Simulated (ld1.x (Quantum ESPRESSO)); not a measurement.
Pseudopotential generation for Rb (Z = 37): RRKJ, revPBE, fully relativistic.

rubidium (Rb), norm-conserving RRKJ (Kleinman–Bylander form), made with ld1.x (Quantum ESPRESSO) 7.5 (revPBE, fully relativistic). Core [Ar] 3d10, reference 4s2 4p6 4d0 5s0 5p0 (charge +1). Waves: 4s (bound): rc 2.50 bohr; 4p (bound): rc 1.60 bohr; 4d (bound, empty): rc 2.65 bohr. Local part: all-electron potential smoothed inside 2.25 bohr (lloc = -1). Core correction: a·sin(br)/r model core, default radius (core density twice the valence density). rho0 = 0.02.

Open shells are filled in proportion to 2j + 1 (rel_dist='average').

All-electron outer shells of the reference configuration (revPBE, scalar-relativistic, ld1.x):

```json
{"shell": "3d", "level (eV)": "-109.67", "outermost node (bohr)": "–", "outermost maximum (bohr)": "0.39"}
{"shell": "4s", "level (eV)": "-37.58", "outermost node (bohr)": "0.62", "outermost maximum (bohr)": "1.27"}
{"shell": "4p", "level (eV)": "-21.62", "outermost node (bohr)": "0.64", "outermost maximum (bohr)": "1.42"}
{"shell": "5s", "level (eV)": "-6.10", "outermost node (bohr)": "1.77", "outermost maximum (bohr)": "3.82"}
{"shell": "4d", "level (eV)": "-3.76", "outermost node (bohr)": "0.70", "outermost maximum (bohr)": "2.62"}
{"shell": "5p", "level (eV)": "-3.71", "outermost node (bohr)": "2.13", "outermost maximum (bohr)": "4.78"}
```

(1) What does a ghost test show?

Answers

(1) Ghost state, extra bound levels that the all-electron valence spectrum of the same l lacks: p3/2 at -7.0 eV. A true bound ghost makes a file unfit for plane-wave use. The logarithmic derivative shows an extra or strongly shifted pseudo pole above the reference energy (p3/2 near -0.37 Ry).

Its largest configuration-test error is -159 meV (4s2 4p5 4d0 5s1 5p0). 5 of 7 tests not solved or not reliable. Not counted: 4s2 4p6 4d0.5 5s0.5 5p0 (solver errors, printed error -42.1 eV); 4s2 4p6 4d0 5s1 5p0 (solver errors, printed error -39.4 eV); 4s2 4p6 4d1 5s0 5p0 (solver errors, printed error -37.8 eV); 2 more.

The run behind this took 4.7 s of wall time on one thread (processor not recorded).
